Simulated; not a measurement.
# Redistribution: C4H9Br + C2H6O → C4H10O + C2H5Br

Species: C4H9Br (1-bromobutane) `CCCCBr`, singlet; C2H6O (ethanol) `CCO`, singlet; C4H10O (1-butanol) `CCCCO`, singlet; C2H5Br (bromoethane) `CCBr`, singlet. The partners trade Br for OH; both sit on C, so the bond types are kept.

Shapes, held fixed at every level: PBE0-D4/def2-TZVP. Flexible molecules stand in one conformer, not always the lowest. Programs: an electronic-structure code. The zero-point and thermal change to 298 K, harmonic and unscaled (PBE0-D4/def2-TZVP), is +0.3 kJ/mol.

(1) Estimate the reaction enthalpy at 298 K.

Answers

(1) From tabulated heats of formation (Active Thermochemical Tables, CRC Handbook of Chemistry and Physics), ΔH(298 K) = +3.6 kJ/mol. Nearest: SPW92/def2-TZVPP (-0.3); farthest: HF/def2-TZVPP (-5.0). 7 of 7 levels lie within 10 kJ/mol. The heats of C4H9Br come from older tables and can be uncertain by 10 kJ/mol or more. Relativity is left out for Br unless named. Correlated rows may include outer-core shells of Br, which these sets cover unevenly.

```csv
level,kind,ΔH (kJ/mol),computed − measured
HF/def2-TZVPP,Hartree–Fock,-1.3,-5.0
SPW92/def2-TZVPP,LDA,+3.4,-0.3
r2SCAN-D4/def2-TZVPP,meta-GGA,+2.0,-1.7
B3LYP-D4/def2-TZVPP,global hybrid,+2.4,-1.3
B2PLYP/def2-TZVPP,double hybrid,+1.3,-2.4
CCSD(T)/def2-SVP,coupled cluster or CI,+2.1,-1.6
CCSD(T)/def2-TZVPP,coupled cluster or CI,+2.5,-1.1
```

Timing: 28 timed runs behind this (inputs of 8 to 15 atoms) needed 0.95 s to 16 min of wall time each (median 5.8 s), on 2 to 4 threads of AMD EPYC 7R13 or Arm Neoverse V1 (where recorded), plus one NVIDIA H100 GPU for 7 of the runs. Some hosts and some GPUs were shared, so the times are rough. The program was a development build.
